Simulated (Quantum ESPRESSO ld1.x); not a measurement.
Values are calculated unless marked as measured or tabulated.
The astatine ion At+, 84 electrons, occupied as [Hg] 6p4. Level of theory: Dirac Kohn-Sham, LDA (Slater exchange, VWN5 correlation), spin-unpolarised, spherical densities, point nucleus; open shells fill j = l - 1/2 first (ld1.x of Quantum ESPRESSO 7.5).

Normalised radial functions P(r) = r R(r) (large component), r in bohr:

r	5d3/2	5d5/2	5f7/2
0.001446	0.0001	0.0000	0.0000
0.001739	0.0001	0.0000	0.0000
0.002073	0.0002	0.0001	0.0000
0.002492	0.0003	0.0001	0.0000
0.002972	0.0004	0.0002	0.0000
0.003572	0.0007	0.0003	0.0000
0.004259	0.0010	0.0005	0.0000
0.00512	0.0016	0.0009	0.0000
0.006105	0.0025	0.0015	0.0000
0.007338	0.0038	0.0025	0.0000
0.00875	0.0059	0.0040	0.0000
0.01052	0.0091	0.0065	0.0000
0.01254	0.0139	0.0102	0.0000
0.01508	0.0214	0.0164	0.0000
0.01798	0.0320	0.0254	0.0000
0.02161	0.0483	0.0394	0.0000
0.02577	0.0703	0.0590	0.0000
0.03073	0.1006	0.0863	0.0001
0.03693	0.1425	0.1251	0.0002
0.04404	0.1927	0.1726	0.0003
0.05294	0.2539	0.2320	0.0005
0.06312	0.3148	0.2931	0.0008
0.07588	0.3691	0.3507	0.0014
0.09048	0.3948	0.3835	0.0022
0.1088	0.3720	0.3724	0.0033
0.1297	0.2834	0.2982	0.0047
0.1559	0.1133	0.1434	0.0065
0.1859	-0.1078	-0.0672	0.0083
0.2234	-0.3512	-0.3091	0.0099
0.2664	-0.5251	-0.4940	0.0107
0.3203	-0.5671	-0.5602	0.0103
0.3819	-0.4293	-0.4521	0.0085
0.459	-0.1104	-0.1621	0.0049
0.5474	0.2925	0.2245	0.0000
0.6579	0.7032	0.6356	-0.0061
0.7845	0.9818	0.9309	-0.0123
0.943	1.0886	1.0655	-0.0186
1.125	1.0165	1.0207	-0.0244
1.341	0.8269	0.8510	-0.0300
1.612	0.5807	0.6141	-0.0362
1.922	0.3632	0.3952	-0.0433
2.31	0.1922	0.2165	-0.0530
2.755	0.0897	0.1049	-0.0655
3.311	0.0336	0.0412	-0.0829
3.949	0.0107	0.0138	-0.1040
4.746	0.0025	0.0034	-0.1304
5.66	0.0005	0.0007	-0.1589
6.803	0.0001	0.0001	-0.1906
8.112	0.0000	0.0000	-0.2203
9.751	0.0000	0.0000	-0.2472
11.63	0.0000	0.0000	-0.2628
13.98	0.0000	0.0000	-0.2612
16.67	0.0000	0.0000	-0.2372
20.03	0.0000	0.0000	-0.1888
23.89	0.0000	0.0000	-0.1300
28.71	0.0000	0.0000	-0.0721
34.24	0.0000	0.0000	-0.0325
41.16	0.0000	0.0000	-0.0105
49.07	0.0000	0.0000	-0.0026

5d3/2: eigenvalue -50.310 eV, 2 radial nodes at r = 0.171, 0.483 bohr, <r> = 1.10 bohr, 90 % of the charge inside 1.64 bohr. 5d5/2: eigenvalue -46.367 eV, 2 radial nodes at r = 0.176, 0.496 bohr, <r> = 1.14 bohr, 90 % of the charge inside 1.70 bohr. 5f7/2 (empty): eigenvalue -0.935 eV, 1 radial node at r = 0.548 bohr, <r> = 14.4 bohr, 90 % of the charge inside 22.2 bohr.

Timing: the calculation behind this took 1.5 s on one thread (processor not recorded).
